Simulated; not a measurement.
Fractional charge and spin in the 6s shell of astatine: the spin-up occupation runs from 0 to 1 and the spin-down occupation from 0 to 1; the fullest corner is At3+, [Xe] 4f14 5d10 6p(up 1, down 1) 6s(up 1, down 1). Method: scalar-relativistic Kohn-Sham, PBE, spin-polarised, spherical densities, finite nucleus; Fermi nuclear charge, rms radius of each element as measured or else 0.836 A^(1/3) + 0.57 fm; computed with a radial shooting solver on a logarithmic mesh with Libxc functionals. Energy (eV) above the fullest corner. The planes named below are the two flat planes that join the four corners, with an edge along up + down = one added electron.

| down \ up | 0 | 0.5 | 1 |
|---|---|---|---|
| 0 | 117.862 | 83.863 | 52.761 |
| 0.5 | 83.863 | 53.009 | 24.992 |
| 1 | 52.761 | 24.992 | 0.000 |

Corners above the fullest one (they belong to At4+ and the next ion): (up 1, down 0) 52.761 eV, (up 0, down 1) 52.761 eV, (up 0, down 0) 117.86 eV. With half an added electron in each spin the energy lies 0.249 eV from the planes, and with half an added electron in spin up alone -1.448 eV. The planes are only a guide here: the flat-plane condition holds for ground states with one frontier orbital, while this shell lies below other occupied shells, so the corners above the fullest one are inner-hole states and not the ground states of those ions.

Run times: 6 timed runs behind this took 0.22 to 2.6 s of wall time each (median 0.22 s), on one thread (processor not recorded).
